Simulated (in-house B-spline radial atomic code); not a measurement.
Results of a calculation; reference values are marked as such.
## What the choice of pseudopotential does to G0W0 on PBE0: Fr

All numbers come from an all-electron radial atomic-structure program (B-spline basis), non-relativistic (model numbers for so heavy an element), configuration [Rn] 7s1, open shells at high spin. Semilocal Troullier-Martins pseudo-atoms, one channel per l, are made with PBE or LDA for several valence sets and radii, with or without a model core, and set against the all-electron atom. One channel fits only the lowest state of its l, so a second state of that l is approximate. All electrons give 7s up: PBE0 -2.473 eV, G0W0 -3.843 eV. Potentials are made in the ion's own configuration unless the neutral atom is named, and a smooth local potential serves every l without a channel. Potentials that miss their own reference levels by more than 6 millihartree, or need radii over 3.5 bohr, are left out. Columns give pseudo minus all-electron, in eV; a dash marks a level in the core or of low weight.

```csv
valence,made with,radii (bohr),model core (bohr),7s up PBE0,7s up G0W0
6p 7s,PBE,s 3.40 p 1.60 d 2.60,none,-0.08,-0.18
6p 7s,PBE,s 3.40 p 2.30 d 3.40,none,-0.03,-0.04
6p 7s,PBE,s 3.40 p 2.60 d 3.40,none,-0.05,-0.09
6p 7s,PBE,s 3.40 p 1.60 d 2.60,1.61,-0.07,-0.16
6p 7s,PBE,s 3.40 p 2.60 d 3.40,1.61,-0.07,-0.15
6s 6p 7s,PBE,s 1.60 p 1.80 d 2.92,none,-0.04,-0.05
6s 6p 7s,PBE,s 2.05 p 2.30 d 3.40,none,-0.02,-0.02
6s 6p 7s,PBE,s 1.60 p 1.80 d 2.92,1.49,-0.02,-0.01
6s 6p 7s,LDA,s 1.77 p 2.00 d 3.31,1.49,-0.01,+0.01
5d 6s 6p 7s,LDA,s 1.60 p 1.80 d 0.81,none,-0.04,-0.10
5d 6s 6p 7s,LDA,s 2.04 p 2.30 d 1.04,none,-0.02,-0.06
5d 6s 6p 7s,PBE,s 2.31 p 2.60 d 1.18,none,-0.04,-0.09
5d 6s 6p 7s,PBE,s 1.78 p 2.00 d 0.90,0.77,-0.01,-0.05
5d 6s 6p 7s,PBE,s 2.31 p 2.60 d 1.18,0.77,-0.04,-0.08
```

Question: How does the G0W0 shift of 7s up, which all sets hold, depend on the valence set?

Answer: Mean size: 6s 6p 7s: 0.02 eV; 5d 6s 6p 7s: 0.08 eV; 6p 7s: 0.12 eV. A larger valence set can do worse when it takes only part of a shell, whose exchange with the frozen rest is then left to the functional. The means mix radii and the functional used in making the potentials.

Run times: 14 timed runs behind this took 88 s to 2.2 min of wall time each (median 1.8 min), on one thread of Arm Neoverse N1 or Intel Xeon Platinum 8259CL (Skylake/Cascade Lake). The hosts were shared, so the times are rough.
